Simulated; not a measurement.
The same ligand exchange along the group Cl, Br, I.

Computed with an electronic-structure code on PBE0-D4/def2-TZVP structures; ΔE is electronic, products minus reactants. CCSD(T)/CBS adds triple-zeta CCSD(T) − MP2 to the extrapolated MP2 energy (def2 sets, frozen cores). This one scheme is used for every species. Functionals use def2-TZVPP. def2 core potentials past Kr. For Br, I outer-core shells are correlated without core-valence functions, which leaves a few kJ/mol of doubt a bond. Scalar relativity is left out up to krypton. Each species was taken in one conformer, which may not be the lowest. Close contacts that the SMILES don't draw, and that count in the energies: Br···B 2.32 Å in `BCBr`; I···B 2.50 Å in `BCI`.

| reaction | revPBE-D4 (kJ/mol) | CCSD(T)/CBS(def2) (kJ/mol) |
| --- | --- | --- |
| `BCCl` + acetic acid → `BOC(C)=O` + `CCl` | -99 | -108 |
| `BCBr` + acetic acid → `BOC(C)=O` + `CBr` | -75 | -88 |
| `BCI` + acetic acid → `BOC(C)=O` + `CI` | -64 | -76 |

Largest T1 diagnostic: 0.015, for `BOC(C)=O`.

Wall-clock times of runs on species here: PBE0-D4/def2-TZVP vibrational analysis (8 runs), 15 to 94 s each. They ran on 2 to 4 threads of various AMD EPYC and Arm Neoverse processors (where recorded). Some shared hosts; development build.
